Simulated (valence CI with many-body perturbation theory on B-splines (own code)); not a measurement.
Results of a calculation; reference values are marked as such.
# Sg⁷⁴⁺ in three bases

Level of theory: configuration interaction combined with many-body perturbation theory (CI+MBPT): four valence electrons over a frozen Dirac-Fock core [Ar] 3d10, radial functions for each j: 9 s, 9 p, 8 d, 6 f, 3 g, 1 h, with the one-electron correlation potential Σ1 (screened to all orders), the two-electron term Σ2, the three-electron term Σ3, Breit, model QED; selected single and double excitations, second order for the rest, scaled by the run's own slope (own B-spline code, finite nucleus).

No measured spectrum was set against this ion. As an estimate, large intervals hold to a few tenths of a per cent, small ones and those within an open d or f shell to about a per cent.

The reference run has the lowest level (4s^2 4p1/2^2) J=0 and an ionisation energy of 6463.99 eV. Its largest variational space holds 19998 state functions.

Levels are named by their leading jj configuration (3d3/2^4 stands for four electrons in 3d with j = 3/2), which in mixed levels can hold well under half, so a name can repeat and another be missing.

Changed runs:
A. basis 6 s, 6 p, 5 d, 3 f, 1 g
B. basis 5 s, 5 p, 4 d, 2 f

Excitation energies of the reference run in cm⁻¹, and shifts in cm⁻¹:

```tsv
Level	Reference	A	B
(4s^2 4p1/2 4p3/2) J=1	5506710	-188	-664
(4s^2 4p1/2 4p3/2) J=2	5560050	-64	-190
(4s 4p1/2^2 4p3/2) J=2	7057320	-191	-600
(4s 4p1/2^2 4p3/2) J=1	7242930	-77	-75
(4s^2 4p1/2 4d3/2) J=2	7693250	-93	+48
(4s^2 4p1/2 4d3/2) J=1	7958140	+219	+1465
(4s^2 4p1/2 4d5/2) J=2	8876030	-62	+292
(4s^2 4p1/2 4d5/2) J=3	8893910	+76	+871
(4s 4p1/2^2 4d3/2) J=1	9261060	-153	+45
(4s 4p1/2^2 4d3/2) J=2	9317780	-20	+567
(4s 4p1/2^2 4d5/2) J=3	10408600	-137	+99
(4s 4p1/2^2 4d5/2) J=2	10517400	+127	+1199
Ionisation energy (eV)	6463.99	-0.06	-0.20
```

Cost: 3 timed runs behind this took 20 to 40 s of wall time each, on one thread of Arm Neoverse V2. The hosts were shared, so the times are rough.
